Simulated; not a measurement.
A set of 12 reactions (ligand exchange), with CCSD(T)/CBS values in kJ/mol:

| reaction | ΔE |
| --- | --- |
| `COB(N)S` + H–F → `COB(N)F` + H₂S | -80.9 |
| `FCB(Cl)O[SiH3]` + NH₃ → `NB(Cl)CF` + `O[SiH3]` | 19.4 |
| `CC[O][SnH2][CH3]` + H–F → `[CH3][SnH2][F]` + `CCO` | -33.9 |
| `CO[SiH](Cl)C#N` + CH₃OH → `CO[SiH](C#N)OC` + HCl | -4.0 |
| `C[S][Zn][F]` + HBr → `[F][Zn][Br]` + CH₃SH | -61.8 |
| `[SiH3]/C=C/Cl` + `NC(=O)S` → `O=C(S)N[SiH3]` + `C=CCl` | -49.4 |
| `BB` + `OC(O)O` → `BOC(O)O` + BH₃ | -138.0 |
| `[NH2][Y]([F])[F]` + NH₃ → `[NH2][Y]([NH2])[F]` + H–F | 132.0 |
| `[SiH3]CC[SiH3]` + `[SiH3]S[SiH2]S` → `[SiH3]S[SiH2]S[SiH3]` + `CC[SiH3]` | -78.8 |
| `CB/C=C/Br` + `[SiH3]N[SiH3]` → `CBN([SiH3])[SiH3]` + `C=CBr` | -87.9 |
| `OCB(O)O` + H–F → `OB(O)F` + CH₃OH | -122.2 |
| `F[SiH](Cl)I` + CH₃OH → `CO[SiH](Cl)I` + H–F | 28.6 |

Isolated molecules relaxed with PBE0-D4/def2-TZVP; ΔE leaves out vibrations. CBS: MP2 limit from def2 TZ/QZ plus the TZ coupled-cluster correction, frozen cores. This one scheme is used for every species. Double bonds are as drawn, so ΔE can hold a change between cis and trans. DFT in def2-TZVPP. B3LYP here is the variant with VWN-RPA as its local correlation; programs differ in this. Elements past krypton have def2 core potentials. For Br, I, Sn, Y outer-core shells are correlated without core-valence functions, which leaves a few kJ/mol of doubt a bond. Scalar relativity is left out up to krypton. Each species was taken in one conformer, which may not be the lowest.

Task: Give the mean, mean absolute and largest difference (level minus CCSD(T)/CBS, kJ/mol) for: r2SCAN-D4, B3LYP-D4, ωB97X-V, ωB97M-V, B2PLYP, r2SCAN, HF/def2-TZVPP, MP2/def2-TZVPP, SCS-MP2/def2-TZVPP, CCSD/def2-TZVPP, HF/def2-QZVPP, SCS-MP2/def2-QZVPP, HF/CBS(def2), MP2/CBS(def2). (An estimate is asked.)

Result: Computed: 
```csv
level,mean,mean absolute,largest
r2SCAN-D4,1.5,6.6,-12.8
B3LYP-D4,-0.3,4.5,-10.4
ωB97X-V,-0.2,4.6,-13.2
ωB97M-V,-0.8,3.9,-11.6
B2PLYP,-1.0,5.7,-11.8
r2SCAN,1.5,7.4,-14.8
HF/def2-TZVPP,-8.0,14.5,-36.6
MP2/def2-TZVPP,-0.9,3.2,-9.6
SCS-MP2/def2-TZVPP,-2.3,3.1,-10.4
CCSD/def2-TZVPP,-2.3,3.6,-11.0
HF/def2-QZVPP,-8.1,15.6,-37.1
SCS-MP2/def2-QZVPP,-1.6,2.4,-8.6
HF/CBS(def2),-8.1,15.8,-37.2
MP2/CBS(def2),0.4,3.5,8.4
```

The largest T1 diagnostic in the set is 0.015, for `NC(=O)S` (customary mark 0.02).

CCSD(T)/CBS is a level of theory with its own doubt, and the functionals carry their triple-zeta basis error, so these figures describe this set and don't rank the functionals.

Wall-clock times of runs on species here (2 to 15 atoms): PBE0-D4/def2-TZVPP single point (41 runs), 0.15 to 16 s each on 2 to 4 threads, plus one NVIDIA H100 GPU for 4 of the runs; wB97X-V/def2-TZVPP single point (41 runs), 0.4 to 22 s each on 2 to 4 threads, plus one NVIDIA H100 GPU for 4 of the runs; MP2/def2-QZVPP single point (28 runs), 3.2 to 37 s each on 2 to 4 threads, plus one NVIDIA H100 GPU for 4 of the runs; PBE0-D4/def2-TZVP vibrational analysis (30 runs), 1.2 s to 4.9 min each on 2 to 4 threads, plus one NVIDIA H100 GPU for one of the runs. They ran on various AMD EPYC, Arm Neoverse and Intel Xeon processors (where recorded). Some hosts and some GPUs were shared, and the program was a development build.
